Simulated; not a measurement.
Reactions of `CN[AsH]O`.

Isolated molecules relaxed with PBE0-D4/def2-TZVP; ΔE leaves out vibrations. CBS: MP2 limit from def2 TZ/QZ plus the TZ coupled-cluster correction, frozen cores. This one scheme is used for every species, atoms too. DFT in def2-TZVPP. B3LYP here is the variant with VWN-RPA as its local correlation; programs differ in this. Open shells (•) are unrestricted, without spin–orbit coupling. Spin–orbit coupling would lower the free atoms: a little for C, O. For As, Ge outer-core shells are correlated without core-valence functions, so the limit isn't a true one: a few kJ/mol of doubt a bond, and 10 to 20 or more in all where bonds break to atoms. Scalar relativity is left out up to krypton. Each species was taken in one conformer, which may not be the lowest.

```
                                         reaction  ωB97M-V (eV)  B3LYP-D4 (eV)  HF/CBS(def2) (eV)
           `CN[AsH]O` → As• + C• + 6 H• + N• + O•         34.86          34.94              23.03
      `CN[AsH]O` + GeH₄ → `O[AsH][GeH3]` + CH₃NH₂         -0.19          -0.22              -0.20
                         `CN[AsH]O` → `OCN[AsH2]`          0.69           0.71               0.63
                   `CN[AsH]O` → `O[AsH2]` + `C=N`          1.42           1.35               1.07
`CN[AsH]O` + `C[SiH3]` → `C[SiH2][AsH]O` + CH₃NH₂         -0.13          -0.15              -0.08
             `CN[AsH]O` + H₂ → `O[AsH2]` + CH₃NH₂         -0.08          -0.07              -0.36
      `CN[AsH]O` + SiH₄ → `O[AsH][SiH3]` + CH₃NH₂         -0.07          -0.09              -0.07
         `CN[AsH]O` + CH₃NH₂ → `O[AsH2]` + `CNCN`          0.54           0.56               0.50
```

Question: Give the CCSD(T)/CBS values in the same order. (Best estimate.)

Answer: The calculation gave: 34.78, -0.19, 0.70, 1.41, -0.14, -0.06, -0.09, 0.57 eV.

Largest T1 diagnostic: 0.012, for `O[AsH][SiH3]`.

Wall-clock times of runs on species here (2 to 12 atoms): PBE0-D4/def2-TZVPP single point (13 runs), 0.05 to 4.1 s each; B3LYP-D4/def2-TZVPP single point (13 runs), 0.1 to 6.5 s each; B97M-V/def2-TZVPP single point (10 runs), 0.15 to 13 s each; PBE0-D4/def2-TZVP relaxation (13 runs), 0.15 to 35 s each; CCSD(T)/def2-TZVPP single point (13 runs), 0.1 s to 8.4 min each; PBE0-D4/def2-TZVP vibrational analysis (10 runs), 0.15 s to 2.9 min each. They ran on 2 to 4 threads of various AMD EPYC and Arm Neoverse processors (where recorded). Some hosts were shared, so the times are rough. The program was a development build.
